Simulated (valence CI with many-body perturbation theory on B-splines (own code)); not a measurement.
## Forbidden lines of Mc⁴⁴⁺

Method: relativistic CI+MBPT: three valence electrons over a frozen Dirac-Fock core [Xe] 4f14, radial functions for each j: 9 s, 9 p, 10 d, 8 f, 5 g, 3 h, 1 i, with the one-electron correlation potential Σ1 (screened to all orders), the two-electron term Σ2, the three-electron term Σ3, Breit, model QED; selected single and double excitations, second order for the rest (own B-spline code, finite nucleus).

The last digits are not significant, and no measured levels were compared; by estimate large intervals hold to a few tenths of a per cent, small ones and those within an open d or f shell to about a per cent. The list stops below the first excitations out of the core. Only levels of the ground parity were solved; by the run's estimate the other parity begins above the list, which can be wrong where configurations are misplaced. The start configuration was taken from a lighter ion of the sequence.

Lines 1 to 37 of 37 in falling wavelength, among levels below 140.83 eV, chosen from the decays that carry over 1 % of a level's rate. Wavelengths and rates use the calculated energies. Electric multipoles are in the length gauge, E1 and E2 with the static RPA response of the core. Weak lines are less certain than strong ones. Lines between different terms over intervals too small for the method are left out, as are lines whose strength nearly cancels. The highest levels of a list are the least certain. Branching is blank where the lifetime is uncertain.

Levels are named by their leading jj configuration (3d3/2^4 stands for four electrons in 3d with j = 3/2), which in mixed levels can hold well under half, so a name can repeat and another be missing. Letters in brackets count levels of one name in rising energy.

| λ vac (nm) | Upper | Lower | Type | A (s⁻¹) | Branch % |
| --- | --- | --- | --- | --- | --- |
| 340.2 | (5d3/2^2 5d5/2) J=9/2 | (5d3/2^2 5d5/2) J=5/2 [a] | E2 | 1.10e-04 |  |
| 329.5 | (5d3/2^2 5d5/2) J=7/2 | (5d3/2^2 5d5/2) J=5/2 [a] | M1 | 2.69e+02 | 7.0 |
| 123.2 | (5d3/2^2 5d5/2) J=5/2 [b] | (5d3/2^2 5d5/2) J=3/2 | M1 | 9.56e+02 | 1.3 |
| 31.52 | (5d3/2 5d5/2^2) J=3/2 [a] | (5d3/2^2 5d5/2) J=5/2 [b] | M1 | 5.77e+04 | 3.1 |
| 30.67 | (5d3/2 5d5/2^2) J=5/2 [a] | (5d3/2^2 5d5/2) J=5/2 [b] | M1 | 2.81e+05 | 25.4 |
| 28.22 | (5d3/2 5d5/2^2) J=7/2 [b] | (5d3/2^2 5d5/2) J=5/2 [b] | M1 | 8.98e+04 | 18.1 |
| 28.15 | (5d3/2 5d5/2^2) J=5/2 [b] | (5d3/2^2 5d5/2) J=5/2 [b] | M1 | 3.13e+05 | 49.5 |
| 28.05 | (5d3/2 5d5/2^2) J=7/2 [a] | (5d3/2^2 5d5/2) J=7/2 | M1 | 3.29e+05 | 19.0 |
| 27.57 | (5d3/2^2 5d5/2) J=5/2 [a] | (5d3/2^3) J=3/2 | M1 | 1.02e+06 | 100.0 |
| 26.88 | (5d3/2 5d5/2^2) J=9/2 | (5d3/2^2 5d5/2) J=7/2 | M1 | 3.70e+05 | 36.1 |
| 26.81 | (5d3/2 5d5/2^2) J=9/2 | (5d3/2^2 5d5/2) J=9/2 | M1 | 6.48e+05 | 63.4 |
| 26.55 | (5d3/2^2 5d5/2) J=3/2 | (5d3/2^3) J=3/2 | M1 | 7.91e+05 | 99.7 |
| 26.12 | (5d3/2 5d5/2^2) J=3/2 [a] | (5d3/2^2 5d5/2) J=1/2 | M1 | 1.98e+05 | 10.6 |
| 25.85 | (5d3/2 5d5/2^2) J=7/2 [a] | (5d3/2^2 5d5/2) J=5/2 [a] | M1 | 1.39e+06 | 80.5 |
| 25.59 | (5d3/2 5d5/2^2) J=5/2 [a] | (5d3/2^2 5d5/2) J=7/2 | M1 | 3.57e+04 | 3.2 |
| 25.56 | (5d3/2 5d5/2^2) J=1/2 | (5d3/2^2 5d5/2) J=1/2 | M1 | 1.18e+06 | 92.7 |
| 25.50 | (5d3/2^2 5d5/2) J=1/2 | (5d3/2^3) J=3/2 | M1 | 2.92e+05 | 97.0 |
| 25.50 | (5d3/2^2 5d5/2) J=1/2 | (5d3/2^3) J=3/2 | E2 | 9.08e+03 | 3.0 |
| 25.44 | (5d3/2^2 5d5/2) J=7/2 | (5d3/2^3) J=3/2 | E2 | 3.54e+03 | 93.0 |
| 25.10 | (5d3/2 5d5/2^2) J=3/2 [a] | (5d3/2^2 5d5/2) J=3/2 | M1 | 1.13e+06 | 60.6 |
| 25.07 | (5d3/2 5d5/2^2) J=11/2 | (5d3/2^2 5d5/2) J=9/2 | M1 | 3.85e+05 | 99.1 |
| 24.59 | (5d3/2 5d5/2^2) J=1/2 | (5d3/2^2 5d5/2) J=3/2 | M1 | 7.93e+04 | 6.2 |
| 24.56 | (5d3/2 5d5/2^2) J=5/2 [a] | (5d3/2^2 5d5/2) J=3/2 | M1 | 6.70e+05 | 60.6 |
| 24.40 | (5d3/2 5d5/2^2) J=3/2 [b] | (5d3/2^2 5d5/2) J=5/2 [b] | M1 | 5.85e+05 | 70.3 |
| 24.25 | (5d3/2 5d5/2^2) J=3/2 [a] | (5d3/2^2 5d5/2) J=5/2 [a] | M1 | 4.73e+05 | 25.4 |
| 23.86 | (5d3/2 5d5/2^2) J=7/2 [b] | (5d3/2^2 5d5/2) J=7/2 | M1 | 2.11e+05 | 42.6 |
| 23.81 | (5d3/2 5d5/2^2) J=5/2 [b] | (5d3/2^2 5d5/2) J=7/2 | M1 | 2.85e+05 | 45.1 |
| 23.81 | (5d3/2 5d5/2^2) J=7/2 [b] | (5d3/2^2 5d5/2) J=9/2 | M1 | 1.58e+05 | 31.8 |
| 23.74 | (5d3/2 5d5/2^2) J=5/2 [a] | (5d3/2^2 5d5/2) J=5/2 [a] | M1 | 1.10e+05 | 10.0 |
| 22.25 | (5d3/2 5d5/2^2) J=7/2 [b] | (5d3/2^2 5d5/2) J=5/2 [a] | M1 | 2.55e+04 | 5.2 |
| 22.21 | (5d3/2 5d5/2^2) J=5/2 [b] | (5d3/2^2 5d5/2) J=5/2 [a] | M1 | 2.44e+04 | 3.9 |
| 21.84 | (5d3/2^2 5d5/2) J=5/2 [b] | (5d3/2^3) J=3/2 | M1 | 6.62e+04 | 92.1 |
| 21.84 | (5d3/2^2 5d5/2) J=5/2 [b] | (5d3/2^3) J=3/2 | E2 | 4.02e+03 | 5.6 |
| 21.07 | (5d3/2 5d5/2^2) J=3/2 [b] | (5d3/2^2 5d5/2) J=7/2 | E2 | 9.85e+03 | 1.2 |
| 21.03 | (5d3/2 5d5/2^2) J=3/2 [b] | (5d3/2^2 5d5/2) J=1/2 | M1 | 1.20e+04 | 1.4 |
| 20.36 | (5d3/2 5d5/2^2) J=3/2 [b] | (5d3/2^2 5d5/2) J=3/2 | M1 | 7.41e+04 | 8.9 |
| 19.80 | (5d3/2 5d5/2^2) J=3/2 [b] | (5d3/2^2 5d5/2) J=5/2 [a] | M1 | 1.40e+05 | 16.8 |

Cost: the run behind this took 77 s (wall time) on one thread of Arm Neoverse V1. The host was shared with other jobs.
